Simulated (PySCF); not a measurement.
C9H7 (charge -1).
Numbering: `[cH:1]1[cH:2][cH:3][c:4]2[cH-:5][cH:6][cH:7][c:8]2[cH:9]1` (hydrogens: H10 on C1; H11 on C2; H12 on C3; H13 on C5; H14 on C6; H15 on C7; H16 on C9)

Computed, not measured: PBE0-D3(BJ)/def2-SVP geometry optimisation, gas phase (PySCF 2.14.0).

(1) List the bond lengths and angles at this level.

Answers

(1) 
```csv
bond,length (pm),order
C1–C2,141.6,aromatic
"C3–C4, C8–C9",141.0,aromatic
"C4–C5, C7–C8",141.7,aromatic
"C5–C6, C6–C7",140.9,aromatic
"C1–C9, C2–C3",138.9,aromatic
C4–C8,146.0,aromatic
"C1–H10, C2–H11",109.6,single
"C3–H12, C9–H16",109.7,single
"C5–H13, C7–H15",109.3,single
C6–H14,109.5,single
```

Bonds in one row agree within 1 pm and their mean is given. Orders are formal, as drawn. A selection of angles:
```csv
angle,degrees
C2–C1–C9,120.6
C2–C3–C4,120.4
C3–C4–C5,133.5
C3–C4–C8,119.0
C5–C4–C8,107.5
C4–C5–C6,107.3
C5–C6–C7,110.3
```

C5 (aromatic CH carbon) is planar (angles 126.6°, 126.1° and 107.3°, sum 360.0°, 0.00 Å off the plane of its three neighbours). The 5-membered ring C4–C5–C6–C7–C8 has internal angles of 107.3° to 110.3° (sum 540°, against 540° for a flat polygon); it is planar, 0.00 Å rms from its mean plane, widest ring torsion 0°. The 9 heavy atoms lie in one plane (0.000 Å rms). C1 (aromatic CH carbon) is planar (angles 120.6°, 119.9° and 119.5°, sum 360.0°, 0.00 Å off the plane of its three neighbours). C6 (aromatic CH carbon) is planar (angles 124.8°, 124.8° and 110.3°, sum 360.0°, 0.00 Å off the plane of its three neighbours). C3 (aromatic CH carbon) is planar (angles 120.4°, 119.9° and 119.7°, sum 360.0°, 0.00 Å off the plane of its three neighbours). C4 (ring-fusion aromatic carbon) is planar (angles 133.5°, 119.0° and 107.5°, sum 360.0°, 0.00 Å off the plane of its three neighbours).

Point group: C2v (every atom within 0.08 Å of its image). Whether it is a minimum is left open (no frequencies).

The run took 70 s wall on x86-64 server, one thread, no GPU, shared host. That covers the optimisation of the geometry.
